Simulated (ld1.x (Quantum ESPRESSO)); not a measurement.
# Pseudopotential generation for americium (Am): ultrasoft, PBEsol, scalar-relativistic.

The input file (ld1.x (Quantum ESPRESSO) 7.5):

```
&input
   title='Am', zed=95., rel=1, dft='PBESOL', iswitch=3,
   config='[Rn] 5f7 6d0 7s0.5 7p0',
   nld=4, rlderiv=4.25, eminld=-3.0, emaxld=5.0, deld=0.02
 /
 &inputp
   pseudotype=3, tm=.true., lloc=-2, rcloc=3.70,
   nlcc=.true., new_core_ps=.true., rcore=1.20,
   file_pseudopw='Am.UPF', file_wfcaegen='ae.wfc', file_wfcncgen='nc.wfc', file_beta='beta', file_chi='chi', file_wfcusgen='us.wfc'
 /
8
7S  1  0   0.50   0.00  2.55  3.30  0.0
7S  1  0   0.00   0.40  2.55  3.30  0.0
7P  2  1   0.00   0.00  3.55  3.90  0.0
7P  2  1   0.00   0.20  3.55  3.90  0.0
6D  3  2   0.00   0.00  2.50  3.10  0.0
6D  3  2   0.00  -0.30  2.50  3.10  0.0
5F  4  3   7.00   0.00  1.40  1.50  0.0
5F  4  3   0.00   0.20  1.40  1.50  0.0
 &test
   configts(1)='5f7 6d0 7s0.5 7p0'
 /
```

Command:

```bash
ld1.x < Am.in > Am.out
```

Resulting log (shortened: banner, matrices, multipoles, cross overlaps and the repeated all-electron block are left out):

```
Program LD1 v.7.5
     --------------------------- All-electron run ----------------------------

     Am
     scalar relativistic calculation

     atomic number is 95.00
     dft =PBESOL   lsd =0 sic =0 latt =0  beta=0.20 tr2=1.0E-14
     Exchange-correlation= PBESOL
                           (   1   4  10   8   0   0   0)
     mesh =1293 r(mesh) =  99.09937 a.u. xmin = -7.00 dx = 0.01250
     1 Ry =  13.60569312 eV, c = 137.03599908

     n l     nl                  e(Ry)          e(Ha)          e(eV)
     1 0     1S 1( 2.00)     -9233.7174     -4616.8587   -125631.1257
     2 0     2S 1( 2.00)     -1748.4350      -874.2175    -23788.6703
     2 1     2P 1( 6.00)     -1434.3325      -717.1663    -19515.0881
     3 0     3S 1( 2.00)      -446.4519      -223.2259     -6074.2870
     3 1     3P 1( 6.00)      -360.0135      -180.0068     -4898.2334
     4 0     4S 1( 2.00)      -116.3299       -58.1649     -1582.7488
     4 1     4P 1( 6.00)       -88.1557       -44.0779     -1199.4197
     3 2     3D 1(10.00)      -289.0905      -144.5452     -3933.2764
     5 0     5S 1( 2.00)       -26.6733       -13.3366      -362.9084
     5 1     5P 1( 6.00)       -17.8184        -8.9092      -242.4321
     4 2     4D 1(10.00)       -61.2110       -30.6055      -832.8181
     6 0     6S 1( 2.00)        -4.4684        -2.2342       -60.7954
     5 2     5D 1(10.00)        -8.8849        -4.4425      -120.8857
     4 3     4F 1(14.00)       -33.1084       -16.5542      -450.4632
     6 1     6P 1( 6.00)        -2.4096        -1.2048       -32.7844
     5 3     5F 1( 7.00)        -0.9078        -0.4539       -12.3508
     6 2     6D 1( 0.00)        -0.7233        -0.3617        -9.8412
     7 0     7S 1( 0.50)        -0.8663        -0.4331       -11.7865
     7 1     7P 1( 0.00)        -0.5358        -0.2679        -7.2904

     final scf error:  6.3E-15 reached in  30 iterations

     Etot =  -60765.458585 Ry,  -30382.729293 Ha, -826756.181992 eV

     Ekin =   72616.709637 Ry,   36308.354818 Ha,  988000.666920 eV
     Encl = -154844.013166 Ry,  -77422.006583 Ha,-2106760.125065 eV
     Eh   =   22448.006468 Ry,   11224.003234 Ha,  305420.687220 eV
     Exc  =    -986.161524 Ry,    -493.080762 Ha,  -13417.411067 eV

     normalization and overlap integrals

     s(1S/1S) =  1.000000  <r> =   0.0130  <r2> =    0.0002  r(max) =   0.0076
     s(2S/2S) =  1.000000  <r> =   0.0545  <r2> =    0.0035  r(max) =   0.0460
     s(2P/2P) =  1.000000  <r> =   0.0513  <r2> =    0.0032  r(max) =   0.0396
     s(3S/3S) =  1.000000  <r> =   0.1408  <r2> =    0.0227  r(max) =   0.1298
     s(3P/3P) =  1.000000  <r> =   0.1459  <r2> =    0.0247  r(max) =   0.1331
     s(4S/4S) =  1.000000  <r> =   0.3039  <r2> =    0.1042  r(max) =   0.2890
     s(4P/4P) =  1.000000  <r> =   0.3289  <r2> =    0.1228  r(max) =   0.3115
     s(3D/3D) =  1.000000  <r> =   0.1329  <r2> =    0.0206  r(max) =   0.1090
     s(5S/5S) =  1.000000  <r> =   0.6256  <r2> =    0.4374  r(max) =   0.5967
     s(5P/5P) =  1.000000  <r> =   0.7066  <r2> =    0.5603  r(max) =   0.6677
     s(4D/4D) =  1.000000  <r> =   0.3406  <r2> =    0.1334  r(max) =   0.3154
     s(6S/6S) =  1.000000  <r> =   1.3850  <r2> =    2.1443  r(max) =   1.2632
     s(5D/5D) =  1.000000  <r> =   0.8245  <r2> =    0.7722  r(max) =   0.7472
     s(4F/4F) =  1.000000  <r> =   0.3339  <r2> =    0.1300  r(max) =   0.2715
     s(6P/6P) =  1.000000  <r> =   1.7355  <r2> =    3.3931  r(max) =   1.5237
     s(5F/5F) =  1.000000  <r> =   1.3331  <r2> =    2.2296  r(max) =   0.9595
     s(6D/6D) =  1.000000  <r> =   2.8734  <r2> =    9.6134  r(max) =   2.2731
     s(7S/7S) =  1.000000  <r> =   3.5620  <r2> =   14.1915  r(max) =   3.1460
     s(7P/7P) =  1.000000  <r> =   4.7758  <r2> =   25.4920  r(max) =   4.2466

     ------------------------ End of All-electron run ------------------------

     --------------------- Generating US pseudopotential ---------------------

      Generating local potential from pseudized AE potential:
      Matching radius rcloc =   3.7000
      Enforcing V''(0)=0 (lloc=-2)

      Local pseudo, rcloc= 3.655 Estimated cut-off energy=     2.30 Ry

      Computing core charge for nlcc:

       r > 1.20 : true rho core
      Core charge pseudized with two Bessel functions
      Integrated core pseudo-charge :  24.49

      Wfc   7S  rcut= 2.576  Using Troullier-Martins method
      Wfc-us  7S rcutus= 3.307  Estimated cut-off energy=     4.15 Ry

      Wfc   7S  rcut= 2.576  Using Troullier-Martins method
      Wfc-us  7S rcutus= 3.307  Estimated cut-off energy=     6.53 Ry

      Wfc   7P  rcut= 3.565  Using Troullier-Martins method
      Wfc-us  7P rcutus= 3.940  Estimated cut-off energy=     4.71 Ry

      Wfc   7P  rcut= 3.565  Using Troullier-Martins method
      Wfc-us  7P rcutus= 3.940  Estimated cut-off energy=     5.97 Ry

      Wfc   6D  rcut= 2.512  Using Troullier-Martins method
      Wfc-us  6D rcutus= 3.068  Estimated cut-off energy=    12.20 Ry

      Wfc   6D  rcut= 2.512  Using Troullier-Martins method
      Wfc-us  6D rcutus= 3.068  Estimated cut-off energy=    14.00 Ry

      Wfc   5F  rcut= 1.414  Using Troullier-Martins method
      Wfc-us  5F rcutus= 1.486  Estimated cut-off energy=    71.21 Ry

      Wfc   5F  rcut= 1.414  Using Troullier-Martins method
      Wfc-us  5F rcutus= 1.486  Estimated cut-off energy=    77.95 Ry

     ------------------- End of pseudopotential generation -------------------

     Computing logarithmic derivative in   4.27333
     Computing logarithmic derivative in   4.27333
     Computing the partial wave expansion
     R is outside the sphere for l=    0 j= 0.00
     R is outside the sphere for l=    0 j= 0.00
     R is outside the sphere for l=    1 j= 0.00
     R is outside the sphere for l=    1 j= 0.00
     R is outside the sphere for l=    2 j= 0.00
     R is outside the sphere for l=    2 j= 0.00
     R is outside the sphere for l=    3 j= 0.00
     R is outside the sphere for l=    3 j= 0.00

     ---------------------- Testing the pseudopotential ----------------------

     Am
     scalar relativistic calculation

     atomic number is 95.00   valence charge is  9.00
     dft =PBESOL   lsd =0 sic =0 latt =0  beta=0.20 tr2=1.0E-14
     mesh =1293 r(mesh) =  99.09937 xmin = -7.00 dx = 0.01250

     n l     nl             e AE (Ry)        e PS (Ry)    De AE-PS (Ry)
     4 3     5F   1( 7.00)       -0.90777       -0.90777       -0.00000
     3 2     6D   1( 0.00)       -0.72331       -0.72331        0.00000
     1 0     7S   1( 0.50)       -0.86629       -0.86629        0.00000
     2 1     7P   1( 0.00)       -0.53583       -0.53583        0.00000

     eps = 6.7E-16  iter =  3

     Etot =  -60765.458585 Ry,  -30382.729293 Ha, -826756.181992 eV
     Etotps =   -89.346776 Ry,     -44.673388 Ha,   -1215.624810 eV

     Ekin =      55.615430 Ry,      27.807715 Ha,     756.686470 eV
     Encl =     -71.710551 Ry,     -35.855276 Ha,    -975.671757 eV
     Ehrt =      35.824295 Ry,      17.912147 Ha,     487.414364 eV
     Ecxc =     -61.839801 Ry,     -30.919901 Ha,    -841.373358 eV
     (Ecc =     -47.389465 Ry,     -23.694732 Ha,    -644.766512 eV)
     Epseu=     -47.236148 Ry,     -23.618074 Ha,    -642.680529 eV

     ---------------------- End of pseudopotential test ----------------------
```

Generation and configuration tests took about 2.5 s on one core of a shared server CPU.
